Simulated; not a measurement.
The multiplicity was assumed; other spin states weren't computed. The geometry has D4d symmetry (within 0.05 Å) and had no frequency check at the DFT level, so a distortion to lower symmetry isn't ruled out.

Species: C10Mn2O10 (charge 0, multiplicity 1).

Calculation: r2SCAN-D4/def2-SVP. No frequencies were computed at this level.

Input:
```yaml
crystal:
  periodic: [false, false, false]
  atoms:
    - { symbol: Mn, position_ang: [0.005929, -0.00455, 1.547837] }
    - { symbol: Mn, position_ang: [-0.006504, 0.004707, -1.547779] }
    - { symbol: C, position_ang: [0.016161, -0.009449, 3.351997] }
    - { symbol: O, position_ang: [0.024242, -0.014592, 4.49174] }
    - { symbol: C, position_ang: [-0.011057, 0.00965, -3.351978] }
    - { symbol: O, position_ang: [-0.013335, 0.013015, -4.491781] }
    - { symbol: C, position_ang: [1.80859, -0.006253, 1.42274] }
    - { symbol: O, position_ang: [2.948449, -0.008322, 1.397432] }
    - { symbol: C, position_ang: [0.008036, 1.79898, 1.43535] }
    - { symbol: O, position_ang: [0.008167, 2.939017, 1.417557] }
    - { symbol: C, position_ang: [-1.797817, -0.00251, 1.439329] }
    - { symbol: O, position_ang: [-2.937895, -0.00121, 1.424018] }
    - { symbol: C, position_ang: [0.002739, -1.807429, 1.425922] }
    - { symbol: O, position_ang: [-0.001446, -2.94734, 1.402244] }
    - { symbol: C, position_ang: [1.272622, 1.275784, -1.431577] }
    - { symbol: O, position_ang: [2.079727, 2.080901, -1.411654] }
    - { symbol: C, position_ang: [-1.277717, 1.282872, -1.42319] }
    - { symbol: O, position_ang: [-2.082351, 2.090283, -1.39786] }
    - { symbol: C, position_ang: [-1.285847, -1.265974, -1.430181] }
    - { symbol: O, position_ang: [-2.0944, -2.069464, -1.409395] }
    - { symbol: C, position_ang: [1.264544, -1.275067, -1.438275] }
    - { symbol: O, position_ang: [2.068963, -2.082948, -1.422395] }
basis:
  gaussian: { orbitals: def2-svp }
hamiltonian:
  xc: r2scan
  dispersion: d4
relax:
  max_steps: 150
```

Output:

```
Functional definition: r2SCAN
3864 factors; their error is unknown
mean field evaluation 1: about -93409.7847 eV, gradient 1.4e2 eV
mean field evaluation 2: about -93040.0479 eV, gradient 3.5e2 eV
mean field evaluation 4: about -93283.3952 eV, gradient 3.3e2 eV
mean field evaluation 8: about -93438.5399 eV, gradient 2.8e-3 eV
mean field -93438.53994291 eV, -3433.8030079847 hartree, gradient 2.0e-5 eV, S^2 0.000000; 0 other end points of the search recorded, 0 dependent functions left out
reference -93438.53997098 eV, -3433.8030090165 hartree; 95, 95 occupied and 247, 247 virtual orbitals, 3864 factors
relax step   1: F+E_penalty+E_count = -93438.90726043 eV  Δ(F+E_penalty+E_count) = +0.000e0 eV  max|allowed force component| = 1.478e0 eV/Å  Δτ_max = 0.0000 Å  (49 SCF iters, accepted)
these checks for a lower state are left out or cut short: starts, cluster_reference, orbital_swaps, neighbouring_geometries, increment
3864 factors; their error is unknown
mean field evaluation 16: about -93438.7022 eV, gradient 4.7e-3 eV
mean field -93438.70222863 eV, -3433.8089718752 hartree, gradient 2.6e-5 eV, S^2 0.000000; 0 other end points of the search recorded, 0 dependent functions left out
reference -93438.70225547 eV, -3433.8089728612 hartree; 95, 95 occupied and 247, 247 virtual orbitals, 3864 factors
relax step   2: F+E_penalty+E_count = -93439.08370957 eV  Δ(F+E_penalty+E_count) = -1.764e-1 eV  max|allowed force component| = 8.263e-1 eV/Å  Δτ_max = 0.1936 Å  (38 SCF iters, accepted)
these checks for a lower state are left out or cut short: starts, cluster_reference, orbital_swaps, neighbouring_geometries, increment
3864 factors; their error is unknown
mean field -93438.81138756 eV, -3433.8129833917 hartree, gradient 1.6e-5 eV, S^2 0.000000; 0 other end points of the search recorded, 0 dependent functions left out
reference -93438.81141431 eV, -3433.8129843748 hartree; 95, 95 occupied and 247, 247 virtual orbitals, 3864 factors
relax step   3: F+E_penalty+E_count = -93439.18720777 eV  Δ(F+E_penalty+E_count) = -1.035e-1 eV  max|allowed force component| = 3.048e-1 eV/Å  Δτ_max = 0.0642 Å  (39 SCF iters, accepted)
these checks for a lower state are left out or cut short: starts, cluster_reference, orbital_swaps, neighbouring_geometries, increment
3864 factors; their error is unknown
mean field evaluation 32: about -93438.8268 eV, gradient 1.9e-5 eV
mean field -93438.82677225 eV, -3433.8135487688 hartree, gradient 1.9e-5 eV, S^2 0.000000; 0 other end points of the search recorded, 0 dependent functions left out
reference -93438.82679858 eV, -3433.8135497361 hartree; 95, 95 occupied and 247, 247 virtual orbitals, 3864 factors
relax step   4: F+E_penalty+E_count = -93439.20232373 eV  Δ(F+E_penalty+E_count) = -1.512e-2 eV  max|allowed force component| = 1.153e-1 eV/Å  Δτ_max = 0.0392 Å  (39 SCF iters, accepted)
these checks for a lower state are left out or cut short: starts, cluster_reference, orbital_swaps, neighbouring_geometries, increment
3864 factors; their error is unknown
mean field -93438.82904318 eV, -3433.8136322238 hartree, gradient 2.3e-5 eV, S^2 0.000000; 0 other end points of the search recorded, 0 dependent functions left out
reference -93438.82906948 eV, -3433.8136331901 hartree; 95, 95 occupied and 247, 247 virtual orbitals, 3864 factors
relax step   5: F+E_penalty+E_count = -93439.20404426 eV  Δ(F+E_penalty+E_count) = -1.721e-3 eV  max|allowed force component| = 4.272e-2 eV/Å  Δτ_max = 0.0065 Å  (40 SCF iters, accepted)
these checks for a lower state are left out or cut short: starts, cluster_reference, orbital_swaps, neighbouring_geometries, increment
3864 factors; their error is unknown
mean field -93438.82916605 eV, -3433.8136367392 hartree, gradient 2.3e-5 eV, S^2 0.000000; 0 other end points of the search recorded, 0 dependent functions left out
reference -93438.82919237 eV, -3433.8136377063 hartree; 95, 95 occupied and 247, 247 virtual orbitals, 3864 factors
relax step   6: F+E_penalty+E_count = -93439.20412075 eV  Δ(F+E_penalty+E_count) = -7.648e-5 eV  max|allowed force component| = 9.523e-3 eV/Å  Δτ_max = 0.0023 Å  (40 SCF iters, accepted)
3864 factors; their error is unknown
mean field -93438.82916605 eV, -3433.8136367392 hartree, gradient 2.4e-5 eV, S^2 0.000000; 1 other end points of the search recorded, 0 dependent functions left out
reference -93438.82919237 eV, -3433.8136377063 hartree; 95, 95 occupied and 247, 247 virtual orbitals, 3864 factors
Total energy: -93439.20414706 eV, -3433.8274170372 hartree
Atom 0 at     0.005915    -0.004168     1.449700 Å, force    -0.000016     0.000270     0.009523 eV/Å
Atom 1 at    -0.005812     0.004182    -1.449829 Å, force    -0.000189    -0.000042    -0.009501 eV/Å
Atom 2 at     0.013410    -0.009420     3.240764 Å, force     0.000317    -0.000319    -0.007410 eV/Å
Atom 3 at     0.018419    -0.012917     4.391932 Å, force    -0.000328     0.000226     0.003438 eV/Å
Atom 4 at    -0.012802     0.009347    -3.240902 Å, force     0.000279     0.000033     0.007387 eV/Å
Atom 5 at    -0.017156     0.012676    -4.392074 Å, force    -0.000254    -0.000013    -0.003383 eV/Å
Atom 6 at     1.839257    -0.007482     1.296911 Å, force     0.002933    -0.000172    -0.002628 eV/Å
Atom 7 at     2.985828    -0.009654     1.227624 Å, force     0.000219     0.000040     0.001139 eV/Å
Atom 8 at     0.008874     1.830193     1.309664 Å, force    -0.000117     0.002982    -0.002660 eV/Å
Atom 9 at     0.010627     2.977214     1.248276 Å, force     0.000281     0.000191     0.001266 eV/Å
Atom 10 at    -1.828599    -0.000020     1.311905 Å, force    -0.003137     0.000036    -0.002704 eV/Å
Atom 11 at    -2.975693     0.002474     1.251899 Å, force    -0.000187     0.000050     0.001277 eV/Å
Atom 12 at     0.001313    -1.837669     1.299045 Å, force    -0.000335    -0.003139    -0.002624 eV/Å
Atom 13 at    -0.001729    -2.984317     1.231047 Å, force     0.000361    -0.000162     0.001202 eV/Å
Atom 14 at     1.294290     1.297793    -1.305862 Å, force     0.001997     0.002367     0.002582 eV/Å
Atom 15 at     2.107067     2.106949    -1.241935 Å, force     0.000278    -0.000057    -0.001152 eV/Å
Atom 16 at    -1.299212     1.303297    -1.295490 Å, force    -0.002324     0.002039     0.002634 eV/Å
Atom 17 at    -2.108234     2.115666    -1.225018 Å, force    -0.000019     0.000269    -0.001219 eV/Å
Atom 18 at    -1.304974    -1.290053    -1.303012 Å, force    -0.002070    -0.002202     0.002656 eV/Å
Atom 19 at    -2.117579    -2.099233    -1.237256 Å, force    -0.000076    -0.000256    -0.001206 eV/Å
Atom 20 at     1.288621    -1.295909    -1.313290 Å, force     0.002306    -0.002045     0.002568 eV/Å
Atom 21 at     2.097969    -2.108846    -1.253996 Å, force     0.000082    -0.000098    -0.001183 eV/Å
Dipole moment:    -0.000004     0.000023     0.000015 e Å
```

Cost: about 6 core-minutes (a rough figure).
